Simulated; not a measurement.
carbon tetrabromide (CBr$_{4}$), singlet, at a GFN2-xTB geometry.

The input:
Input:
```yaml
crystal:
  periodic: [false, false, false]
  atoms:
    - {symbol: Br, position_ang: [1.88985705, -0.40657397, -0.16942869]}
    - {symbol: C, position_ang: [-0.00000000, 0.00000000, 0.00000000]}
    - {symbol: Br, position_ang: [-0.29724605, 1.87434458, -0.40502511]}
    - {symbol: Br, position_ang: [-0.58108731, -0.36980271, 1.81415315]}
    - {symbol: Br, position_ang: [-1.01152370, -1.09796790, -1.23969935]}
basis:
  gaussian:
    orbitals: 6-31G*
hamiltonian:
  xc: r2scan
```

Task: What does this run give for the total energy, number of basis functions?

Result: 
```yaml
total_energy: -10333.3822 Eh
number_of_basis_functions: 155
```

Task: Roughly what does it cost on one core?

Result: very roughly 14 core-seconds.
